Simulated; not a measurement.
Mc, 115 electrons, occupied as [Rn] 5f14 6d8 7s2 7p3 6f2 (a chosen configuration; the ground configuration is not known). Calculated with a radial shooting solver on a logarithmic mesh with Libxc functionals: scalar-relativistic Kohn-Sham, SCAN, spin-polarised, spherical densities, finite nucleus; open shells are filled with parallel spins first (spin-orbit coupling, left out, can overturn this in heavy ions); meta-GGA in the generalised Kohn-Sham scheme; Fermi nuclear charge, rms radius 6.1 fm (estimated from 0.836 A^(1/3) + 0.57 fm).

Local quantities along the radius. ELF = 1/(1 + alpha^2) is the electron localisation function; alpha = (tau - tau_W)/tau_unif compares the Pauli kinetic energy density with that of the uniform gas (summed over spins). tau is taken from the large components.

| r (bohr) | ELF | alpha |
|---|---|---|
| 0.00107 | 1.000 | 0.01872 |
| 0.001533 | 0.999 | 0.02765 |
| 0.00218 | 0.998 | 0.04397 |
| 0.003125 | 0.994 | 0.07901 |
| 0.00448 | 0.974 | 0.1638 |
| 0.00637 | 0.871 | 0.3853 |
| 0.00913 | 0.533 | 0.9364 |
| 0.01309 | 0.333 | 1.416 |
| 0.01876 | 0.541 | 0.9204 |
| 0.02667 | 0.753 | 0.5721 |
| 0.03823 | 0.612 | 0.7970 |
| 0.05479 | 0.348 | 1.367 |
| 0.07853 | 0.643 | 0.7452 |
| 0.1117 | 0.566 | 0.8753 |
| 0.1601 | 0.397 | 1.231 |
| 0.2294 | 0.701 | 0.6535 |
| 0.3288 | 0.315 | 1.474 |
| 0.4676 | 0.615 | 0.7905 |
| 0.6702 | 0.512 | 0.9768 |
| 0.9606 | 0.491 | 1.019 |
| 1.366 | 0.501 | 0.9982 |
| 1.958 | 0.467 | 1.068 |
| 2.806 | 0.611 | 0.7985 |
| 4.022 | 0.117 | 2.747 |
| 5.719 | 0.015 | 8.002 |
| 8.197 | 0.028 | 5.851 |
| 11.75 | 0.031 | 5.613 |
| 16.84 | 0.012 | 8.898 |
| 23.95 | 0.001 | 34.59 |

On this mesh the ELF has minima near r = 0.013, 0.055, 0.13, 0.33, 0.80, 1.6 bohr, which separate the shells, and maxima near 0.027 (0.75), 0.094 (0.69), 0.23 (0.70), 0.56 (0.63), 1.1 (0.54), 2.8 (0.61).

Time and hardware: the run behind this took 0.56 s (wall time) on one thread (processor not recorded).
